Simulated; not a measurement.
## A barrier at the coupled-cluster level

Start structure (Si$_{2}$H$_{4}$Cl$_{2}$, singlet), relaxed at PBE0-D4/def2-TZVP:

```xyz
8
angstrom
Si 0.6597 -1.4869 -1.0874
Cl -0.0080 -3.1134 0.0305
Cl -0.8212 -1.3580 -2.5479
H -0.6936 -0.0445 0.3670
Si 0.0459 1.2080 0.7249
H 1.2380 0.8360 1.5227
H -0.8675 2.0689 1.5187
H 0.4467 1.8899 -0.5285
```

The step: SiCl₂ + SiH₄ → Si₂H₄Cl₂ ([SiH3][SiH]([Cl])[Cl]); bonds formed: Si1–H4, Si1–Si5; bonds broken: H4–Si5. Basis: def2-TZVPP and def2-QZVPP; cores frozen in the correlated methods. Extrapolation: Hartree–Fock as exp(−7.88 √X), correlation as X^−2.97. Energies below are by CCSD(T) at an estimated basis limit (MP2 extrapolated from triple and quadruple zeta, plus CCSD(T) − MP2 in triple zeta).

(1) What are the electronic barrier and the energy of the step, from the start structure to the end structure? (Judge from chemistry; the value comes from the calculation.)

No T1 diagnostic of these runs exceeds 0.013.

Results:

(1) The calculation gives: Barrier 0.799 eV; step energy -1.467 eV (downhill); reverse barrier, their difference, 2.266 eV. Barrier and step energy count from the start structure, the reverse barrier from the end structure.

The saddle point: One imaginary mode of 436i cm⁻¹.
```
   pair  start (Å)  saddle (Å)  end (Å)
 Si1–H4       2.46        1.70     1.48
Si1–Si5       3.31        2.36     2.34
 H4–Si5       1.50        1.74     3.25
```

Zero-point energy (harmonic, PBE0-D4): ZPE is 0.951 eV at the start and 0.965 eV at the saddle, so the barrier goes from 0.799 to 0.813 eV.

Losses and insertions of silylenes and their heavier kin drive the gas-phase chemistry of silicon and germanium vapour deposition.

Labels in which every atom is bracketed show which atoms are joined, not bond orders.

For scale, one of the runs: CCSD(T)/def2-TZVPP, 224 basis functions (an equivalent command: `dft run in.yaml --threads 4`). The run took 41 s on 4 CPU threads (shared host), with 3.1 GiB of host memory at its peak.
